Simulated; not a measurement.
Values are calculated unless marked as measured or tabulated.
Problem. The mean radii <r> (bohr) of the occupied orbitals of an atom or ion are listed with their occupations. Level of theory: scalar-relativistic Kohn-Sham, exchange-only LDA, spin-polarised, spherical densities, finite nucleus; Fermi nuclear charge, rms radius of each element as measured or else 0.836 A^(1/3) + 0.57 fm (a radial shooting solver on a logarithmic mesh with Libxc functionals).

| orbital | occ. | <r> |
|---|---|---|
| 1s up | 1 | 0.01555 |
| 1s down | 1 | 0.01555 |
| 2s up | 1 | 0.06543 |
| 2s down | 1 | 0.06543 |
| 2p up | 3 | 0.05969 |
| 2p down | 3 | 0.05969 |
| 3s up | 1 | 0.1689 |
| 3s down | 1 | 0.1689 |
| 3p up | 3 | 0.1712 |
| 3p down | 3 | 0.1712 |
| 3d up | 5 | 0.1552 |
| 3d down | 5 | 0.1552 |
| 4s up | 1 | 0.3704 |
| 4s down | 1 | 0.3704 |
| 4p up | 3 | 0.3957 |
| 4p down | 3 | 0.3957 |
| 4d up | 5 | 0.4146 |
| 4d down | 5 | 0.4146 |
| 4f up | 7 | 0.4291 |
| 4f down | 7 | 0.4291 |
| 5s up | 1 | 0.8087 |
| 5s down | 1 | 0.8087 |
| 5p up | 3 | 0.9202 |
| 5p down | 3 | 0.9196 |
| 5d up | 5 | 1.169 |
| 5d down | 5 | 1.163 |
| 6s up | 1 | 1.940 |
| 6s down | 1 | 1.924 |
| 6p up | 1 | 2.376 |

Name the element and its charge. Open shells, if any, are filled with parallel spins first.

Solution. Z = 84, polonium, charge +3: Po3+ in [Hg] 6p1. The 1s radius gives Z: for a bare nucleus <r> = (2 gamma + 1)/(2Z) with gamma = sqrt(1 - (Z/c)^2), 0.01536 bohr for Z = 84, and screening makes it slightly larger (0.01555 here). The occupations add up to 81, and the charge is Z minus that.

Timing: the calculation behind this took 1.9 s (wall time) on one thread (processor not recorded).
